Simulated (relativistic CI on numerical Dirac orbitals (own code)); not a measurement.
Radial Dirac CI calculation of Er⁵⁰⁺.

Command:

```sh
python run_levels.py task.json out
```

Input:

```
atom Er  Z=68  charge=50  electrons=18
nucleus A=166  rms_radius_fm=5.2516
hamiltonian dirac-coulomb  breit=on  qed=on  c_scale=10
orbitals kli  potential=per-configuration
slater_scale 1
correlation none
mixing on
grid step=0.0125 r_max=2.6
scf mixing=0.4 start=green max_iterations=150 tolerance=2e-08 node_fill=0.01
configurations
  [Ne] 3s2 3p6
end
```

Output:

```
SCF 1: [Ne] 3s2 3p6
 iter      energy (Ha)   residual   last orbital (Ha)
    1    -10097.648604   4.78e+00   -216.38055
    2    -10126.313312   2.82e+00   -195.49820
    3    -10141.290283   5.35e-02   -168.65891
    4    -10141.291970   2.23e-02   -168.80394
    5    -10141.294164   8.33e-05   -168.57734
    6    -10141.294167   3.09e-05   -168.57791
    7    -10141.294169   1.15e-06   -168.57810
    8    -10141.294169   1.35e-08   -168.57810
orbital energies (Ha): 1s -2089.9848  2s -438.6171  2p1/2 -425.6467  2p3/2 -425.3538  3s -173.7992  3p1/2 -168.6514  3p3/2 -168.5781
configuration averages (Ha): Dirac-Coulomb, Breit, QED
  3p6                         -10141.294169    0.105600    4.353071
levels: no., configuration, term, J, E (cm-1), weight
   1 3p6                    1S   0                0.0  1.00
lowest total energy -10136.835498 Ha
end: converged
```

Against the reference input this run has: node fill of the KLI weights 0.01, speed of light × 10. The reference run ends at -10695.526846 Ha with Breit and QED terms. With a changed speed of light or nuclear radius the levels are not those of the real ion, and the QED model is not rescaled.
